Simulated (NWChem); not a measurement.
System: GaH2SCl2F; SMILES of its parts S.[F][Ga]([Cl])[Cl]

Here is an NWChem input.

```
start job
memory heap 200 mb stack 900 mb global 1100 mb
geometry units angstroms noautoz
  Ga    -0.102755     0.214554     0.268988
  F     -0.292142    -0.276122     1.970836
  Cl    -1.779061     1.200835    -0.655619
  Cl     1.928206     0.673277    -0.332274
  S     -0.227028    -2.242634    -0.464328
  H      1.137327    -2.291362    -0.486625
  H     -0.272935    -2.486773     0.879979
end
basis spherical
  Ga library sto-3g
  F library sto-3g
  Cl library sto-3g
  S library sto-3g
  H library sto-3g
end
dft
  xc pbe0
  iterations 150
  mulliken
end
task dft energy
```

Output (shortened):

```
             Northwest Computational Chemistry Package (NWChem) 7.3.0
             --------------------------------------------------------

 C1  symmetry detected

                             Geometry "geometry" -> ""
                             -------------------------

 Output coordinates in angstroms (scale by  1.889725989 to convert to a.u.)

  No.       Tag          Charge          X              Y              Z
 ---- ---------------- ---------- -------------- -------------- --------------
    1 Ga                  31.0000     0.16511850     0.18810891     0.26215338
    2 F                    9.0000    -0.33445390    -0.15015154     1.93813795
    3 Cl                  17.0000    -0.26349506     2.15332490    -0.50717534
    4 Cl                  17.0000     1.89873076    -0.91973678    -0.41903074
    5 S                   16.0000    -1.69949425    -1.34372663    -0.61401337
    6 H                    1.0000    -0.79703737    -2.36354647    -0.71338763
    7 H                    1.0000    -1.91865005    -1.58783778     0.71310874

 Effective nuclear repulsion energy (a.u.)     671.1930389116

                                 NWChem DFT Module
                                 -----------------

 Summary of "ao basis" -> "ao basis" (spherical)
 ------------------------------------------------------------------------------
       Tag                 Description            Shells   Functions and Types
 ---------------- ------------------------------  ------  ---------------------
 Ga                          sto-3g                  8       18   4s3p1d
 F                           sto-3g                  3        5   2s1p
 Cl                          sto-3g                  5        9   3s2p
 S                           sto-3g                  5        9   3s2p
 H                           sto-3g                  1        1   1s

            General Information
            -------------------
          SCF calculation type: DFT
          Wavefunction type:  closed shell.
          No. of atoms     :     7
          No. of electrons :    92
           Alpha electrons :    46
            Beta electrons :    46
          Charge           :     0
          Spin multiplicity:     1
          Use of symmetry is: off; symmetry adaption is: off
          Maximum number of iterations: 150
          AO basis - number of functions:    52
                     number of shells:    28
          Convergence on energy requested:  1.00D-06
          Convergence on density requested:  1.00D-05
          Convergence on gradient requested:  5.00D-04

              XC Information
              --------------
                         PBE0 Method XC Functional
                     Hartree-Fock (Exact) Exchange  0.250
          PerdewBurkeErnzerhof Exchange Functional  0.750
            Perdew 1991 LDA Correlation Functional  1.000 local
           PerdewBurkeErnz. Correlation Functional  1.000 non-local

             Grid Information
             ----------------
          Grid used for XC integration:  medium
          Radial quadrature: Mura-Knowles
          Angular quadrature: Lebedev.
          Tag              B.-S. Rad. Rad. Pts. Rad. Cut. Ang. Pts.
          ---              ---------- --------- --------- ---------
          Ga                  1.30      112           8.0       590
          F                   0.50       49           9.0       434
          Cl                  1.00       88          11.0       590
          S                   1.00       88           9.0       590
          H                   0.35       45          10.0       434
          Grid pruning is: on
          Number of quadrature shells:   515
          Spatial weights used:  Erf1

      Superposition of Atomic Density Guess
      -------------------------------------

 Sum of atomic energies:       -3301.88501964

      Non-variational initial energy
      ------------------------------

 Total energy =   -3301.788116
 1-e energy   =   -5966.152548
 2-e energy   =    1993.171393
 HOMO         =      -0.026369
 LUMO         =       0.169813

     ---------------------------------------------
      Total Density - Mulliken Population Analysis
     ---------------------------------------------

    Atom       Charge   Shell Charges
 -----------   ------   -------------------------------------------------------
    1 Ga  31    29.63   2.00  2.00  6.00  2.00  5.92  0.87  0.96  9.89
    2 F    9     9.64   2.00  1.95  5.69
    3 Cl  17    17.60   2.00  2.00  5.99  1.97  5.64
    4 Cl  17    17.61   2.00  2.00  5.99  1.97  5.65
    5 S   16    15.76   2.00  2.00  5.96  1.83  3.98
    6 H    1     0.88   0.88
    7 H    1     0.88   0.88

   convergence    iter        energy       DeltaE   RMS-Dens  Diis-err
 ---------------- ----- ----------------- --------- --------- ---------
 d= 0,ls=0.0,diis     1  -3305.1866546086 -3.98D+03  8.26D-02  5.94D-01
 d= 0,ls=0.0,diis     2  -3304.7418754092  4.45D-01  5.76D-02  3.87D+00
 d= 0,ls=0.0,diis     3  -3305.3810168220 -6.39D-01  3.16D-02  1.57D-01
 d= 0,ls=0.0,diis     4  -3305.3055335707  7.55D-02  1.59D-02  7.34D-01
 d= 0,ls=0.0,diis     5  -3305.4098418210 -1.04D-01  5.52D-03  4.51D-02
  Resetting Diis
 d= 0,ls=0.0,diis     6  -3305.4184203002 -8.58D-03  1.43D-03  1.30D-03
 d= 0,ls=0.0,diis     7  -3305.4186729136 -2.53D-04  9.89D-04  6.77D-05
 d= 0,ls=0.0,diis     8  -3305.4185671266  1.06D-04  7.45D-04  5.96D-04
 d= 0,ls=0.0,diis     9  -3305.4186870661 -1.20D-04  2.78D-05  2.66D-07
 d= 0,ls=0.0,diis    10  -3305.4186871904 -1.24D-07  3.24D-05  4.00D-08
 d= 0,ls=0.0,diis    11  -3305.4186872498 -5.94D-08  1.30D-05  7.23D-09
 d= 0,ls=0.0,diis    12  -3305.4186872579 -8.03D-09  3.49D-06  1.70D-09

         Total DFT energy =    -3305.418687257874
      One electron energy =    -5949.532409019296
           Coulomb energy =     2141.257345768279
    Exchange-Corr. energy =     -168.336662918506
 Nuclear repulsion energy =      671.193038911649

[...]
```

Level: PBE0/STO-3G. Geometry: optimised at PBE-D3(BJ)/def2-SVP.
